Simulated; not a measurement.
A geometry optimisation was started from the structure below. [WF4(OH)]+, ligands placed rigidly round W1: pentagonal planar.

```xyz
7

W     -0.1244     0.3694    -0.0022
F      1.6896     0.3694    -0.0022
F      0.4367     2.0963    -0.0022
F     -1.5932     1.4366    -0.0022
F     -1.5762    -0.6854    -0.0022
O      0.4282    -1.3314    -0.0022
H      0.7392    -2.2548     0.0132
```
Charge +1, spin multiplicity 1.

The numbers are results of PBE0/def2-TZVP with def2 ECPs, restricted, not measurements.

After 27 energy evaluations the energy has fallen by 153.8 kcal/mol and the intended bonds are there, in a shape that is distorted square pyramidal, O at the apex, trans F/F. The end point (C2v): very flat minimum (lowest mode 15 cm⁻¹; its symmetry is not resolved).

Final distances W1–F2 1.803 Å, W1–F3 1.807 Å, W1–F4 1.803 Å, W1–F5 1.807 Å, W1–O6 1.752 Å; angles at W1 86, 86, 86, 86, 104, 104, 108, 108, 144, 151°.

Another start of this set ends 0.57 kcal/mol lower at this level (trigonal bipyramidal, trans F/O; that end against this one: O–W 1.79 against 1.75 Å; O–W–F angles differing by up to 72°; C3v). Spin–orbit coupling is left out, which matters for heavy atoms. Bonds are judged by distance (1.2 times the sum of covalent radii, 1.32 for bridging hydrogen, 1.5 where pieces are held stiffly; atoms across a flat four-ring of two O, N, S or halogen bridges, and doubly bridged s-block atoms, are not joined).
